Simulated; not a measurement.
Reactions of H3MgNS, SMILES `[NH2][Mg][SH]`.

Isolated molecules relaxed with PBE0-D4/def2-TZVP; ΔE leaves out vibrations. CCSD(T)/CBS is the MP2 limit (def2-TZVPP, def2-QZVPP) plus CCSD(T) − MP2 in def2-TZVPP, frozen cores. This one scheme is used for every species. Functionals use def2-TZVPP. B3LYP here is the variant with VWN-RPA as its local correlation; programs differ in this. Open shells (•) are unrestricted, without spin–orbit coupling. For Br, Mg outer-core shells are correlated without core-valence functions, which leaves a few kJ/mol of doubt a bond. Scalar relativity is left out up to krypton. Each species was taken in one conformer, which may not be the lowest.

| reaction | ωB97M-V (kcal/mol) | B3LYP-D4 (kcal/mol) | CCSD(T)/CBS(def2) (kcal/mol) |
| --- | --- | --- | --- |
| `[NH2][Mg][SH]` + NH₃ → `[NH2][Mg][NH2]` + H₂S | 18.7 | 18.4 | 18.8 |
| `[NH2][Mg][SH]` → `[NH2][Mg]`• + `[SH]`• | 89.1 | 82.6 | 90.2 |
| `[NH2][Mg][SH]` + dimethylamine → `C[N](C)[Mg][SH]` + NH₃ | 3.6 | 3.0 | 2.3 |
| `[NH2][Mg][SH]` + CH₃OH → `C[O][Mg][NH2]` + H₂S | 4.4 | 3.4 | 3.8 |
| `[NH2][Mg][SH]` + HBr → `[NH2][Mg][Br]` + H₂S | -18.7 | -18.4 | -18.4 |
| `[NH2][Mg][SH]` + H₂O → `[NH2][Mg][OH]` + H₂S | 3.9 | 3.3 | 4.2 |
| `[NH2][Mg][SH]` + HCl → `[SH][Mg][Cl]` + NH₃ | -34.2 | -34.1 | -33.9 |
| `[NH2][Mg][SH]` + silanol → `[SiH3][O][Mg][SH]` + NH₃ | -22.7 | -23.4 | -24.5 |
| `[NH2][Mg][SH]` + CH₃SH → `C[S][Mg][SH]` + NH₃ | -13.2 | -13.4 | -13.8 |
| `[NH2][Mg][SH]` + dimethylamine → `C[N](C)[Mg][NH2]` + H₂S | 22.3 | 21.4 | 21.3 |

Largest T1 diagnostic: 0.011, for `[NH2][Mg]`•.

Wall-clock times of runs on species here (2 to 13 atoms): PBE0-D4/def2-TZVPP single point (21 runs), 0.2 to 3.8 s each; wB97M-V/def2-TZVPP single point (21 runs), 0.55 to 15 s each; PBE0-D4/def2-TZVP relaxation (21 runs), 0.6 s to 1.9 min each; PBE0-D4/def2-TZVP vibrational analysis (20 runs), 0.8 s to 2.7 min each. They ran on 2 to 4 threads of various AMD EPYC, Arm Neoverse and Intel Xeon processors (where recorded). Some hosts were shared with other jobs. The program was a development build.
